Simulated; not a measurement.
Cost and result up the ladder for tetramethylammonium tetrafluoroborate, `C[N+](C)(C)C.F[B-](F)(F)F` (22 atoms). The state is a singlet with charge 0. Geometry: PBE-D4/def2-SVP.

```xyz
22

C     1.912    1.342    0.231
N     0.695    0.487    0.080
C    -0.013    0.830   -1.208
C    -0.240    0.728    1.239
C     1.097   -0.966    0.052
H     1.613    2.406    0.219
H     2.405    1.103    1.191
H     2.605    1.139   -0.606
H     0.707    0.713   -2.039
H    -0.866    0.136   -1.329
H    -0.360    1.877   -1.147
H     0.263    0.399    2.166
H    -0.460    1.810    1.285
H    -1.167    0.147    1.066
H     1.651   -1.190    0.981
H     1.742   -1.130   -0.830
H     0.177   -1.580   -0.012
F    -2.724   -0.287   -0.178
B    -2.389   -1.676   -0.271
F    -1.635   -2.006    0.900
F    -3.508   -2.465   -0.399
F    -1.506   -1.819   -1.391
```

The program on 4 threads of Arm Neoverse V2 on a shared host. Times are rough, and most runs start from the orbitals of an earlier one. PBE0-D4/def2-TZVP serves as the yardstick here, not as an exact answer. Differences are given only for rows in sets of like size (and for xTB, whose basis is part of the method), since another set adds its own error. Binding counts from free atoms at the same level (C triplet, N quartet, H doublet, F doublet, B doublet; other spins of the atoms weren't run), without zero-point energy or a counterpoise term.

Correlated methods freeze 10 core orbitals. The rows differ in basis, and correlated rows in double-zeta sets carry the largest basis error.

Correlated methods converge slowly with the basis, most of all in double-zeta sets.

```json
{"level": "PBE-D4/def2-SVP", "functions": "200", "binding energy per atom (eV)": "4.26", "difference from PBE0-D4/def2-TZVP (eV)": "–"}
{"level": "LDA (SPW92)/def2-TZVP", "functions": "382", "binding energy per atom (eV)": "4.73", "difference from PBE0-D4/def2-TZVP (eV)": "0.62"}
{"level": "PBE0-D4/def2-TZVP (with forces)", "functions": "382", "binding energy per atom (eV)": "4.12", "difference from PBE0-D4/def2-TZVP (eV)": "0.00"}
{"level": "r2SCAN-D4/def2-TZVP (with forces)", "functions": "382", "binding energy per atom (eV)": "4.12", "difference from PBE0-D4/def2-TZVP (eV)": "0.00"}
{"level": "r2SCANh-D4/def2-TZVP", "functions": "382", "binding energy per atom (eV)": "4.10", "difference from PBE0-D4/def2-TZVP (eV)": "-0.02"}
{"level": "MP2/def2-SVP", "functions": "200", "binding energy per atom (eV)": "4.02", "difference from PBE0-D4/def2-TZVP (eV)": "–"}
{"level": "HF/STO-3G", "functions": "62", "binding energy per atom (eV)": "3.43", "difference from PBE0-D4/def2-TZVP (eV)": "–"}
{"level": "PBE0-D4/def2-SVP", "functions": "200", "binding energy per atom (eV)": "4.18", "difference from PBE0-D4/def2-TZVP (eV)": "–"}
{"level": "PBE-D4/def2-TZVP", "functions": "382", "binding energy per atom (eV)": "4.20", "difference from PBE0-D4/def2-TZVP (eV)": "0.08"}
```

Q: Estimate how long each takes.

A: HF/STO-3G 0.35 s; PBE-D4/def2-SVP 2.9 s; LDA (SPW92)/def2-TZVP 3.7 s; MP2/def2-SVP 3.8 s; PBE0-D4/def2-SVP 4.7 s; PBE-D4/def2-TZVP 6.5 s; r2SCAN-D4/def2-TZVP (with forces) 14 s; r2SCANh-D4/def2-TZVP 17 s; PBE0-D4/def2-TZVP (with forces) 19 s. On shared hardware such times vary by a factor of up to 3.
